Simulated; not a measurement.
Cr(NMe3)2Cl3 (C₆H₁₈Cl₃CrN₂). The state is a quartet with charge 0. Geometry r2SCAN-D4/def2-SVP, basis def2-TZVP.

```
atom   x (Å)   y (Å)   z (Å)
 Cr1  -0.009   0.002  -0.008
  N2  -0.316  -2.137  -0.267
  C3   0.799  -2.656  -1.086
  C4  -0.332  -2.822   1.044
  C5  -1.596  -2.420  -0.954
  H6   0.679  -3.745  -1.239
  H7   1.750  -2.460  -0.572
  H8   0.797  -2.148  -2.060
  H9   0.632  -2.680   1.547
 H10  -1.130  -2.390   1.664
 H11  -0.522  -3.902   0.894
 H12  -2.424  -2.028  -0.349
 H13  -1.605  -1.929  -1.935
 H14  -1.709  -3.513  -1.079
 N15   0.325   2.136   0.263
 C16   1.583   2.488  -0.428
 C17  -0.783   2.933  -0.309
 C18   0.437   2.465   1.701
 H19   1.771   3.575  -0.337
 H20   1.497   2.220  -1.491
 H21   2.414   1.931   0.025
 H22  -0.856   2.742  -1.387
 H23  -1.726   2.641   0.172
 H24  -0.590   4.008  -0.130
 H25  -0.495   2.181   2.207
 H26   1.272   1.908   2.143
 H27   0.607   3.552   1.819
Cl28  -0.397   0.335  -2.224
Cl29   1.862  -0.433   1.234
Cl30  -1.935   0.148   1.140
```

```csv
run,HOMO (eV),LUMO (eV)
A,-6.66,-3.61
B,-7.06,-3.23
C,-5.53,-4.06
D,-4.82,-4.08
E,-8.51,-2.11
```

HSE06 is defined as in plane-wave codes, on full-range PBE exchange. Single mean-field runs in def2-TZVP are fitted with def2-universal-jkfit.

HOMO and LUMO are taken over both spins.

Problem. The runs used CAM-B3LYP, HSE06, PBE, PBE0, r2SCAN. Estimate which is which.

Solution. A HSE06 (range-separated); B PBE0 (25 % exact exchange); C r2SCAN (0 % exact exchange); D PBE (0 % exact exchange); E CAM-B3LYP (range-separated). Exact exchange lowers occupied and raises empty levels; among semilocal functionals meta-GGAs tend to open the gap a little, and such runs are hard to tell apart. The gap grows from 0.75 eV (PBE) to 6.40 eV (CAM-B3LYP).

Cost: 5 timed runs behind this (inputs of 30 atoms) needed 5.5 to 8.6 s of wall time each (median 6.5 s), on one NVIDIA H100 GPU, with 2 threads of AMD EPYC 7R13. Of these: r2SCAN-D4/def2-TZVP single point, 8.6 s. Launch command: `dft run in.yaml --threads 2 --pin off --events-out ev --progress --plain --max-ram 20480MiB --backend cuda --devices 0, --max-vram 18GiB`. The hosts and some GPUs were shared, and the program was a development build.
